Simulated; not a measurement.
NbS(OiPr)3 (C9H21NbO3S): single points at one geometry.

```yaml
crystal:
  periodic: [false, false, false]
  atoms:
    - {symbol: Nb, position_ang: [0.153907, 0.179041, -0.276537]}
    - {symbol: S, position_ang: [-0.586340, -0.683017, 1.594368]}
    - {symbol: O, position_ang: [2.022719, -0.078743, -0.388959]}
    - {symbol: C, position_ang: [3.162926, -0.678839, 0.232615]}
    - {symbol: C, position_ang: [2.972315, -2.192425, 0.308659]}
    - {symbol: C, position_ang: [3.403233, -0.037436, 1.597385]}
    - {symbol: H, position_ang: [4.024593, -0.451421, -0.436722]}
    - {symbol: H, position_ang: [2.104327, -2.435068, 0.956260]}
    - {symbol: H, position_ang: [3.873235, -2.681885, 0.730493]}
    - {symbol: H, position_ang: [2.787893, -2.614551, -0.699419]}
    - {symbol: H, position_ang: [3.531834, 1.058700, 1.496952]}
    - {symbol: H, position_ang: [2.539177, -0.230516, 2.266395]}
    - {symbol: H, position_ang: [4.315499, -0.452469, 2.071401]}
    - {symbol: O, position_ang: [-0.238548, 2.027254, -0.314689]}
    - {symbol: C, position_ang: [-0.894877, 3.102110, 0.363610]}
    - {symbol: C, position_ang: [-0.223491, 3.346399, 1.713224]}
    - {symbol: C, position_ang: [-2.387575, 2.801549, 0.484143]}
    - {symbol: H, position_ang: [-0.752855, 3.997808, -0.284305]}
    - {symbol: H, position_ang: [-0.331500, 2.451310, 2.360202]}
    - {symbol: H, position_ang: [-0.684134, 4.212298, 2.230148]}
    - {symbol: H, position_ang: [0.856662, 3.555524, 1.580306]}
    - {symbol: H, position_ang: [-2.831576, 2.618251, -0.514711]}
    - {symbol: H, position_ang: [-2.545102, 1.899163, 1.110668]}
    - {symbol: H, position_ang: [-2.923787, 3.651949, 0.951563]}
    - {symbol: O, position_ang: [-0.696155, -0.681983, -1.727878]}
    - {symbol: C, position_ang: [-1.638929, -1.687372, -2.110335]}
    - {symbol: C, position_ang: [-3.020639, -1.332549, -1.565077]}
    - {symbol: C, position_ang: [-1.147075, -3.057276, -1.647841]}
    - {symbol: H, position_ang: [-1.667445, -1.665094, -3.224293]}
    - {symbol: H, position_ang: [-3.002183, -1.326222, -0.455562]}
    - {symbol: H, position_ang: [-3.777180, -2.070298, -1.900552]}
    - {symbol: H, position_ang: [-3.333930, -0.329401, -1.917082]}
    - {symbol: H, position_ang: [-0.139724, -3.269941, -2.058174]}
    - {symbol: H, position_ang: [-1.089377, -3.087474, -0.540025]}
    - {symbol: H, position_ang: [-1.835909, -3.857387, -1.986233]}
basis:
  gaussian: {orbitals: def2-TZVP, fitting: {mean_field: def2-universal-jkfit}, initial_orbitals: start.molden}
hamiltonian: {xc: pbe, dispersion: d4}
scf: {omitted_lower_state_checks: [starts]}
output: {forces: true, orbitals: {seedname: orbitals}}
```

The file start.molden holds the orbitals of an earlier run on this structure, at another level or in another basis.

```sh
$ dft run in.yaml --threads 2 --pin off --events-out ev --progress --plain --max-ram 22528MiB --backend cuda --devices 0, --max-vram 18GiB
```

Output, abridged:

```
Functional definition: PBE
1667 factors; integrals over basis functions are off by at most 9.3e-1 eV
mean field evaluation 1: about -28191.8903 eV, gradient 1.7e1 eV
mean field evaluation 2: about -28192.2465 eV, gradient 3.4e-1 eV
mean field evaluation 4: about -28192.2552 eV, gradient 7.6e-4 eV
mean field -28192.25515566 eV, -1036.0462675736 hartree, gradient 1.3e-5 eV, S^2 0.000000; 0 other end points of the search recorded, 0 dependent functions left out
reference -28192.25524452 eV, -1036.0462708390 hartree; 64, 64 occupied and 511, 511 virtual orbitals, 1667 factors
Total energy: -28193.28931526 eV, -1036.0842722379 hartree
Atom 0 at     0.153907     0.179041    -0.276537 Å, force    -0.067870    -0.077496     0.150441 eV/Å
Atom 1 at    -0.586340    -0.683017     1.594368 Å, force     0.031283     0.036603    -0.077484 eV/Å
Atom 2 at     2.022719    -0.078743    -0.388959 Å, force    -0.022224     0.048277    -0.066118 eV/Å
Atom 3 at     3.162926    -0.678839     0.232615 Å, force     0.277884    -0.041830    -0.025699 eV/Å
Atom 4 at     2.972315    -2.192425     0.308659 Å, force    -0.052524    -0.203914     0.017934 eV/Å
Atom 5 at     3.403233    -0.037436     1.597385 Å, force     0.005141     0.087640     0.191932 eV/Å
Atom 6 at     4.024593    -0.451421    -0.436722 Å, force    -0.220474    -0.048396     0.155121 eV/Å
Atom 7 at     2.104327    -2.435068     0.956260 Å, force     0.226954     0.069675    -0.160024 eV/Å
Atom 8 at     3.873235    -2.681885     0.730493 Å, force    -0.221837     0.140697    -0.103057 eV/Å
Atom 9 at     2.787893    -2.614551    -0.699419 Å, force     0.051892     0.121255     0.259140 eV/Å
Atom 10 at     3.531834     1.058700     1.496952 Å, force    -0.033453    -0.288179     0.014486 eV/Å
Atom 11 at     2.539177    -0.230516     2.266395 Å, force     0.223516     0.040089    -0.176724 eV/Å
Atom 12 at     4.315499    -0.452469     2.071401 Å, force    -0.230674     0.092807    -0.133265 eV/Å
Atom 13 at    -0.238548     2.027254    -0.314689 Å, force     0.047723    -0.017604    -0.069204 eV/Å
Atom 14 at    -0.894877     3.102110     0.363610 Å, force    -0.061978     0.275249    -0.014973 eV/Å
Atom 15 at    -0.223491     3.346399     1.713224 Å, force     0.094211     0.005789     0.189541 eV/Å
Atom 16 at    -2.387575     2.801549     0.484143 Å, force    -0.199312    -0.067476     0.023349 eV/Å
Atom 17 at    -0.752855     3.997808    -0.284305 Å, force    -0.027143    -0.228225     0.149278 eV/Å
Atom 18 at    -0.331500     2.451310     2.360202 Å, force     0.017646     0.230586    -0.171049 eV/Å
Atom 19 at    -0.684134     4.212298     2.230148 Å, force     0.103897    -0.219420    -0.143911 eV/Å
Atom 20 at     0.856662     3.555524     1.580306 Å, force    -0.284537    -0.054090     0.022902 eV/Å
Atom 21 at    -2.831576     2.618251    -0.514711 Å, force     0.126565     0.052219     0.256468 eV/Å
Atom 22 at    -2.545102     1.899163     1.110668 Å, force     0.047600     0.235942    -0.154753 eV/Å
Atom 23 at    -2.923787     3.651949     0.951563 Å, force     0.152505    -0.208127    -0.114740 eV/Å
Atom 24 at    -0.696155    -0.681983    -1.727878 Å, force     0.053697     0.059320    -0.028367 eV/Å
Atom 25 at    -1.638929    -1.687372    -2.110335 Å, force    -0.122561    -0.122458    -0.220993 eV/Å
Atom 26 at    -3.020639    -1.332549    -1.565077 Å, force    -0.178090     0.055921     0.098281 eV/Å
Atom 27 at    -1.147075    -3.057276    -1.647841 Å, force     0.075239    -0.177517     0.087847 eV/Å
Atom 28 at    -1.667445    -1.665094    -3.224293 Å, force     0.016599     0.005156     0.272904 eV/Å
Atom 29 at    -3.002183    -1.326222    -0.455562 Å, force     0.000268    -0.009851    -0.286512 eV/Å
Atom 30 at    -3.777180    -2.070298    -1.900552 Å, force     0.205484     0.176832     0.078924 eV/Å
Atom 31 at    -3.333930    -0.329401    -1.917082 Å, force     0.090869    -0.263317     0.083815 eV/Å
Atom 32 at    -0.139724    -3.269941    -2.058174 Å, force    -0.265493     0.064946     0.099516 eV/Å
Atom 33 at    -1.089377    -3.087474    -0.540025 Å, force    -0.023919     0.012929    -0.285465 eV/Å
Atom 34 at    -1.835909    -3.857387    -1.986233 Å, force     0.163115     0.215966     0.080460 eV/Å
Dipole moment:     0.079331     0.093433    -0.252634 e Å
Checks for a lower state left out: starts
```

Run time 7 s (2 threads of AMD EPYC 7R13 on a shared host and a share (18 GiB) of an NVIDIA H100 80GB HBM3), peak host memory 1.1 GiB.

As the first input, with `hamiltonian: {xc: r2scan, dispersion: d4}`, `output: {orbitals: {seedname: orbitals}}` (abridged; 6.5 s):

```
Functional definition: r2SCAN
mean field -28207.56300436 eV, -1036.6088206374 hartree, gradient 1.4e-5 eV, S^2 0.000000
Total energy: -28207.87288322 eV, -1036.6202084755 hartree
Checks for a lower state left out: starts
```

As the first input, with `gaussian: {orbitals: def2-TZVP, initial_orbitals: start.molden}`, `correlation: {method: mp2}`, `output: {orbitals: {seedname: orbitals}}` and without the key `hamiltonian` (abridged; 5 s):

```
Functional definition: HF
mean field -28081.13985813 eV, -1031.9628557060 hartree, gradient 1.5e-6 eV, S^2 0.000000
17 core orbitals not correlated: weight in the atoms' cores, before any rotation towards them, 1.000 or more for the frozen orbitals, at most 0.000 for the correlated occupied ones
second order -77.24186202 eV of doubles, -0.00000000 eV of singles
Total energy: -28158.38172015 eV, -1034.8014417790 hartree
Checks for a lower state left out: starts
```

The first input with `hamiltonian: {xc: hf}`, `output: {orbitals: {seedname: orbitals}}` (abridged; 2.8 s):

```
Functional definition: HF
mean field -28081.13486942 eV, -1031.9626723742 hartree, gradient 1.5e-5 eV, S^2 0.000000
Total energy: -28081.13486942 eV, -1031.9626723742 hartree
Checks for a lower state left out: starts
```

The first input with `gaussian: {orbitals: def2-SVP, initial_orbitals: start.molden}`, `hamiltonian: {xc: pbe0, dispersion: d4}`, `output: {orbitals: {seedname: orbitals}}` (abridged; 6 s):

```
Functional definition: PBE0
mean field -28172.08115293 eV, -1035.3048866477 hartree, gradient 1.4e-5 eV, S^2 0.000000
Total energy: -28172.98683478 eV, -1035.3381698417 hartree
Checks for a lower state left out: starts
```

Geometry: PBE-D4/def2-SVP.

In the def2 sets Nb takes a core potential; there is no spin–orbit coupling. Correlated methods freeze 17 core orbitals; core or outer-core shells of Nb are correlated, in sets that lack core-valence functions. Single mean-field runs in def2-TZVP are fitted with def2-universal-jkfit.
